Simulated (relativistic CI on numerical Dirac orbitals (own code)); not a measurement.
## Crystal-field levels of Bk2+, 5f9

Calculated by Dirac-Coulomb-Breit CI, separate exchange-only KLI orbitals for each configuration, QED by a radiative potential, valence Slater integrals scaled by 0.7, one configuration in a parametric crystal field (own radial code).

Field parameters in Wybourne normalisation. The field is a parameter set, without covalency.

S and J are read from ⟨S²⟩ = S(S + 1) and ⟨J²⟩ = J(J + 1) of each level; they are not fictitious spins.

C2v, B20 = -400, B22 = -180, B40 = -1440, B42 = 320, B44 = 720, B60 = -300, B62 = -320, B64 = -760, B66 = 790 cm⁻¹, the lowest 16 levels:

```
E (cm⁻¹)  Degeneracy     S     J
     0.0           2  2.18  7.49
     117           2  2.17  7.49
     140           2  2.17  7.49
     193           2  2.17  7.49
     309           2  2.16  7.50
     349           2  2.17  7.50
     370           2  2.17  7.50
     546           2  2.17  7.50
    5538           2  1.78  4.57
    5709           2  1.78  4.58
    5762           2  1.82  4.70
    5831           2  1.85  4.80
    5852           2  1.94  5.12
    5914           2  1.91  5.02
    5979           2  2.03  5.45
    6012           2  2.04  5.46
```

Principal g values of the ground doublet: 0.02, 0.26, 17.84.

D3h, B20 = 1260, B40 = -870, B60 = 10, B66 = 10 cm⁻¹, the lowest 10 levels:

```
E (cm⁻¹)  Degeneracy     S     J
     0.0           2  2.18  7.50
    12.3           2  2.17  7.50
    85.8           2  2.17  7.50
     194           2  2.17  7.50
     313           2  2.17  7.50
     423           2  2.17  7.50
     507           2  2.17  7.50
     552           2  2.17  7.50
    5685           2  1.81  4.68
    5690           2  1.79  4.61
```

Principal g values of the ground doublet: 0.00, 0.00, 19.17.

The next free-ion level lies 5534 cm⁻¹ above the lowest; the field splits the ground level into components whose J stays near 15/2 as long as their spread is small against that gap.

Levels of this model without a field, named by their leading LS term (the scale mimics covalency, so terms lie below those of the real free ion): 6H°_15/2 0, 4F°_9/2 5534, 6F°_11/2 5836, 6H°_13/2 6722, 6F°_11/2 9864, 4D°_3/2 9995, 6H°_9/2 10849, 6F°_7/2 11336 cm⁻¹.
